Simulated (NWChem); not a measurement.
|  | SMILES | formula | geometry optimised at |
|---|---|---|---|
| A | [HfH3][Cl] | HfH3Cl | PBE0/def2-SVP |
| B | [Cl][TiH3] | TiH3Cl | PBE0/def2-SVP |
| C | C=C=CCl | C3H3Cl | PBE0/def2-SVP |
| D | FC=C=C | C3H3F | PBE0/def2-SVP |

Q: Rank by vertical ionisation energy (ΔSCF), lowest first, as NWChem gives it at CAM-B3LYP/def2-SVP; def2 core potentials past Kr.

A: C (9.55 eV), D (9.83 eV), A (11.04 eV), B (11.50 eV)
